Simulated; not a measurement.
Relaxation path of C3H2S3 (intended: SMILES S=c1sccs1) (every atom displaced at random, sigma 0.45 A). Method: B3LYP (VWN5)-D3(BJ)/def2-TZVP, restricted.

```xyz
8

S      2.9522    -0.1311     0.4116
C      1.7516     0.6445     0.3780
S      0.8889    -1.1970    -0.3940
C     -0.8583    -0.8595    -0.2755
C     -1.9660     0.9505     0.8836
S      0.7610     1.2112    -0.2002
H     -1.6900    -1.2701    -0.8010
H     -1.8393     0.6514    -0.0024
```
Charge 0, spin multiplicity 1.

Energy above the end point at the optimiser's evaluations (trial steps that it rejected included):

| evaluation | kcal/mol |
|---|---|
| 1 | 406.42 |
| 2 | 244.67 |
| 4 | 152.06 |
| 5 | 121.86 |
| 7 | 82.96 |
| 8 | 67.36 |
| 10 | 23.24 |
| 11 | 3.65 |
| 13 | 0.04 |
| 14 | 0.00 |
| 16 | 0.00 |
| 17 | 0.00 |

Distances along the way (Å):

| evaluation | C5–S6 | C4–C5 | C2–S6 |
|---|---|---|---|
| 1 | 2.95 | 2.42 | 1.28 |
| 4 | 2.64 | 1.90 | 1.54 |
| 7 | 2.42 | 1.38 | 1.61 |
| 10 | 1.63 | 1.34 | 1.72 |
| 13 | 1.74 | 1.33 | 1.75 |
| 17 | 1.73 | 1.34 | 1.75 |

Outcome: the intended bonds are there; minimum (C2v).
